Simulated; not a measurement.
Results of a calculation; reference values are marked as such.
Re20+, 55 electrons, occupied as [Kr] 4d10 4f9.

Level of theory: non-relativistic Kohn-Sham, PBE, spin-polarised, spherical densities, point nucleus; open shells are filled with parallel spins first (spin-orbit coupling, left out, can overturn this in heavy ions); relativity is left out, which matters for an element this heavy (a radial shooting solver on a logarithmic mesh with Libxc functionals).

Energy parts (eV):
part                      energy
total                 -425388.03
kinetic                425300.68
electron-nucleus      -983605.79
Hartree                140920.09
exchange-correlation    -8003.01

Orbitals (lengths in bohr, moments of r in powers of bohr; r(90%) holds 90 % of the orbital's charge):
| orbital | occ. | eigenvalue (eV) | r(90%) | <r^2> | <r> |
|---|---|---|---|---|---|
| 1s up | 1 | -66089.08 | 0.0359 | 0.0005450 | 0.02020 |
| 1s down | 1 | -66089.09 | 0.0359 | 0.0005450 | 0.02020 |
| 2s up | 1 | -11334.77 | 0.131 | 0.008522 | 0.08527 |
| 2s down | 1 | -11334.54 | 0.131 | 0.008521 | 0.08527 |
| 2p up | 3 | -10892.92 | 0.116 | 0.006298 | 0.07211 |
| 2p down | 3 | -10892.79 | 0.116 | 0.006297 | 0.07211 |
| 3s up | 1 | -3005.159 | 0.315 | 0.05318 | 0.2161 |
| 3s down | 1 | -2999.939 | 0.315 | 0.05309 | 0.2159 |
| 3p up | 3 | -2799.815 | 0.307 | 0.04914 | 0.2062 |
| 3p down | 3 | -2795.102 | 0.307 | 0.04904 | 0.2060 |
| 3d up | 5 | -2416.867 | 0.279 | 0.03815 | 0.1807 |
| 3d down | 5 | -2413.529 | 0.279 | 0.03804 | 0.1805 |
| 4s up | 1 | -999.5186 | 0.668 | 0.2471 | 0.4689 |
| 4s down | 1 | -992.8825 | 0.669 | 0.2478 | 0.4695 |
| 4p up | 3 | -912.1110 | 0.680 | 0.2524 | 0.4723 |
| 4p down | 3 | -905.4929 | 0.681 | 0.2532 | 0.4730 |
| 4d up | 5 | -752.4794 | 0.704 | 0.2608 | 0.4768 |
| 4d down | 5 | -745.8040 | 0.706 | 0.2621 | 0.4780 |
| 4f up | 7 | -541.8874 | 0.740 | 0.2668 | 0.4781 |
| 4f down | 2 | -534.7450 | 0.745 | 0.2699 | 0.4805 |

The highest occupied level is 4f down at -534.75 eV. Virial ratio -V/T = 2.00021.

The calculation behind this took 0.17 s of wall time on one thread (processor not recorded).
